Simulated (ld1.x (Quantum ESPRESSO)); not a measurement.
Transferability test, PAW potential for tungsten (W)

ld1.x (Quantum ESPRESSO) 7.5 input, shortened:

```
&input
   title='W', zed=74., rel=2, dft='PZ', iswitch=3,
   config='[Xe] 4f14 5d4 6s0 6p0', rel_dist='average'
 /
 &inputp
   pseudotype=3, lpaw=.true., tm=.true., lloc=-1, rcloc=1.65,
   nlcc=.true., new_core_ps=.true., rcore=1.65,
   which_augfun='GAUSS', rmatch_augfun=1.50
 /
6
5S  1  0   2.00   0.00  1.55  1.85  0.0
6S  2  0   0.00   0.00  1.55  1.85  0.0
5P  2  1   6.00   0.00  1.80  2.25  0.0
6P  3  1   0.00   0.00  1.80  2.25  0.0
5D  3  2   4.00   0.00  1.45  1.85  0.0
5D  3  2   0.00  -1.10  1.45  1.85  0.0
 &test
   configts(1)='5s2 5p6 5d4 6s0 6p0'
 /
```

Open shells are filled in proportion to 2j + 1 (rel_dist='average').

Energies are relative to the spin-unpolarised reference configuration 5s2 5p6 5d4 6s0 6p0; without spin polarisation the order of configurations can differ from experiment.

```csv
valence configuration,charge,ΔE all-electron (eV),error AE − PS (meV)
5s2 5p6 5d4 6s2 6p0,0,-25.163,+4.0
5s2 5p6 5d4 6s1 6p0,+1,-16.026,+1.1
5s2 5p6 5d3 6s0 6p0,+3,25.696,+0.7
5s2 5p6 5d5 6s0 6p0,+1,-15.179,+0.1
5s2 5p5 5d4 6s2 6p0,+1,24.589,-19
5s2 5p6 5d4.5 6s1.5 6p0,0,-24.469,+1.2
5s2 5p6 5d3 6s2 6p1,0,-21.106,+5.4
```

Levels in the configuration 5s2 5p6 5d4 6s2 6p0:

```
   level  all-electron (eV)  pseudo (eV)
5s j=1/2            -79.110      -79.110
5p j=1/2            -50.534      -50.539
5p j=3/2            -40.611      -40.613
5d j=3/2             -5.135       -5.132
5d j=5/2             -4.400       -4.396
6s j=1/2             -5.914       -5.917
```

The ghost test of this file was not conclusive.

The run behind this took 3.9 s on one thread (processor not recorded).
